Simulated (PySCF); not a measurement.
Compound: C₃H₆BrFSi.
SMILES with atom numbers: `[CH2:1]=[CH:2][CH2:3][Si@@H:4]([F:5])[Br:6]` (hydrogens: H7, H8 on C1; H9 on C2; H10, H11 on C3; H12 on Si4)

Computed with PySCF 2.14.0, PBE0-D3(BJ)/def2-SVP geometry optimisation, gas phase.

Q: List the bond lengths, angles and torsions at this level.

A: 
| bond | length (Å) | order |
| --- | --- | --- |
| C1=C2 | 1.335 | double |
| C2–C3 | 1.495 | single |
| C3–Si4 | 1.867 | single |
| Si4–F5 | 1.622 | single |
| Si4–Br6 | 2.216 | single |
| C1–H7 | 1.093 | single |
| C1–H8 | 1.095 | single |
| C2–H9 | 1.097 | single |
| C3–H10 | 1.103 | single |
| C3–H11 | 1.104 | single |
| Si4–H12 | 1.483 | single |

Orders are formal, as drawn. A selection of angles:
| angle | degrees |
| --- | --- |
| C2–C1–H7 | 121.2 |
| C2–C1–H8 | 121.7 |
| H7–C1–H8 | 117.1 |
| C1–C2–C3 | 125.1 |
| C1–C2–H9 | 118.9 |
| C3–C2–H9 | 115.9 |
| C2–C3–Si4 | 111.3 |
| C2–C3–H10 | 111.8 |
| C2–C3–H11 | 111.3 |
| Si4–C3–H10 | 107.7 |
| Si4–C3–H11 | 107.0 |
| H10–C3–H11 | 107.5 |
| C3–Si4–F5 | 109.3 |
| C3–Si4–Br6 | 109.5 |
| C3–Si4–H12 | 113.6 |
| F5–Si4–Br6 | 107.7 |
| F5–Si4–H12 | 107.8 |
| Br6–Si4–H12 | 108.8 |

Torsions: C1–C2–C3–Si4 -102° (anticlinal); C2–C3–Si4–F5 -179° (antiperiplanar).

Of the pairs four or more bonds apart, H8···H11 is among the closest relative to their van der Waals radii: 2.51 Å, 105 % of the sum of Bondi's values. The C–C distances run from 1.335 Å (C1=C2, drawn double) to 1.495 Å (C2–C3, drawn single), a spread of 0.160 Å. Si4 (fluorine-bound silicon) is distorted tetrahedral (angles from 107.7° to 113.6°).

Point group: C1 (no symmetry element, even within 0.4 Å). No frequency check. One conformer, not necessarily the lowest.

Cost: the PBE0-D3(BJ)/def2-SVP geometry optimisation behind this (12 atoms in its input) took 55 s of wall time on one thread of Arm Neoverse V1, with a peak memory of 0.53 GiB. The host was shared, so the time is rough.
